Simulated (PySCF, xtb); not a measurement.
In(H)2(Me)(HOMe) (C₂H₉InO), SMILES CO.[CH3][InH2] (of its parts, which are bonded in the computed structure), neutral, multiplicity 1.

GFN2-xTB (xtb 6.7.1) at its own geometry gives an orbital gap of 5.33 eV and a dipole moment of 3.52 D.

Coordinates come from a PBE0-D3(BJ)/def2-SVP optimisation. The structure was generated by enumeration; whether it is a known compound was not checked. The def2 effective core potentials stand for the cores of In; spin–orbit coupling is left out.

**Question.** What does PBE/def2-TZVP in PySCF give? (Estimate from the structure and the level; the computed values follow.)

**Answer.** gap 4.61 eV (levels -5.82 and -1.20 eV), dipole 3.57 D.
